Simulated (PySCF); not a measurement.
How methods differ on the ionisation energy of Ra

Ra [Rn] 7s2 (1S) → Ra⁺ [Rn] 7s1 (2S), as a difference of total energies. Computed with PySCF 2.14 in aug-cc-pwCVTZ-X2C, with scalar relativity by spin-free X2C-1e. Correlated levels: valence: [Rn] frozen. The calculations carry no spin-orbit coupling.

Task: Order these methods by the ionisation energy they give, lowest first.
A. MP2 (valence)
B. UHF
C. CCSD (valence)
D. SCS-MP2 (valence)

Result: B (4.327 eV), A (4.763 eV), D (4.850 eV), C (4.905 eV).

Errors of the correlated levels include the incompleteness of this basis and the frozen core.

With two correlated electrons CCSD is exact in that space.

For comparison: 5.278 eV (measured; NIST Atomic Spectra Database, ionization energies).
